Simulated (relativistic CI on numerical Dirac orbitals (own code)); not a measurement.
Bk79+: sensitivity of the levels to the model

Base calculation: Dirac-Coulomb-Breit CI, KLI orbitals optimised for each configuration, a model potential for QED, unscaled Slater integrals.

CI space (outside the closed core [Ne]): 3s²3p⁶, 3s²3p⁵3d, 3s3p⁶3d, 3s²3p⁵4s, 3s²3p⁵4p, 3s²3p⁵4d, 3s²3p⁵4f, 3s3p⁶4s, 3s3p⁶4p, 3p⁶3d4p, 3s3p⁶4d, 3s3p⁶4f, 3s²3p⁵5s, 3s²3p⁵5p, 3s²3p⁵5d, 3s²3p⁵5f, 3s²3p⁵5g, 3s3p⁶5s, 3s²3p⁵6s, 3s3p⁶5p, 3s²3p⁵6p, 3s²3p⁵6d, 3p⁶3d², 3p⁵3d³, 3p⁵3d²4s, 3p⁵3d²4p, 3p⁵3d²4d, 3p⁵3d²4f, 3p⁶3d4s, 3p⁵3d4s², 3p⁵3d4s4p, 3p⁵3d4s4d, 3p⁵3d4s4f. Double excitations out of closed p, d and f shells are left out; levels of such configurations are missing from the list, as are those of other unlisted configurations, and high levels can miss mixing partners. These lack a partner that the ground configuration has and come out too high: 3s²3p⁵5s, 3s²3p⁵5p, 3s²3p⁵5d, 3s²3p⁵5f, 3s²3p⁵5g.

Variants: (1) Breit term removed. Shifts of the energy above 3s²3p⁶ ¹S0, in eV, for the lowest level and the first level of each name with at least 55 % of one term (blank where a level changes its place among those of its configuration and J or its character, or is not in the variant):

```csv
Level,Base,Δ(1)
3s²3p⁶ ¹S0,0.00,0.00
3s²3p⁵3d ³P°0,339.44,+1.55
3s²3p⁵3d ³P°1,357.27,+2.90
3s²3p⁵3d ³F°4,623.34,+9.98
3s²3p⁵3d ³D°3,647.42,+8.49
3s²3p⁵3d ¹P°1,689.18,+8.09
3s²3p⁵3d ³F°2,1683.10,+17.19
3s3p⁶3d ³D1,2027.66,+4.72
3s3p⁶3d ³D2,2038.36,+5.68
3s3p⁶3d ³D3,2301.45,+11.03
3s3p⁶3d ¹D2,2322.25,+10.17
3p⁶3d² ³F2,4078.63,+10.60
3p⁶3d² ³P0,4115.64,+7.93
3p⁶3d² ³F3,4346.95,+16.16
```

At this charge energies of transitions that change n are usually good to better than 1 %, and those within a shell (Δn = 0) to a few per cent.

Ionisation energy from the two ground configurations alone: base 11021.5 eV; Breit term removed 11037.4 eV. The NIST ASD value (theoretical) is 11020 eV.

LS names give the leading component of a level, which can be under half, so a name can repeat, a term be missing and a line seem to break the LS rules.

Timing: of two timed runs behind this, the shorter took 2.3 s of wall time and the longer 6.5 s, on one thread of AMD EPYC 7R43 (Zen 3). The hosts were shared with other jobs.
